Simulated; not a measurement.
Species: Np LXXXI. Configuration: [Ne] 3s2 3p1. Method: Dirac Kohn-Sham, exchange-only PBE, spin-unpolarised, spherical densities, finite nucleus; open shells fill j = l - 1/2 first; Fermi nuclear charge, rms radius 5.7436 fm; computed with a radial shooting solver on a logarithmic mesh with Libxc functionals.

Normalised radial functions P(r) = r R(r) (large component), r in bohr:

```
   r/bohr * 2s1/2 (the largest magnitude, 4.32, reaches the edge; | marks zero)
 0.001572                             |         *
 0.001952                             |          *
 0.002422                             |           *
 0.002982                             |            *
 0.003701                             |             *
 0.004593                             |              *
 0.005701                             |              *
 0.007075                             |             *
 0.008711                             |            *
  0.01081                             |         *
  0.01342                             |    *
  0.01665                             *
   0.0205                      *      |
  0.02545               *             |
  0.03158        *                    |
   0.0392   *                         |
  0.04865  *                          |
   0.0599    *                        |
  0.07434          *                  |
  0.09226                *            |
   0.1145                      *      |
   0.1421                          *  |
    0.175                            *|
   0.2172                             *
   0.2695                             *
   0.3345                             *
   0.4151                             *
```

2s1/2: eigenvalue -29800 eV, 1 radial node at r = 0.0164 bohr, <r> = 0.0550 bohr, 90 % of the charge inside 0.0869 bohr.

Timing: the calculation behind this needed 0.04 s of wall time on one thread (processor not recorded).
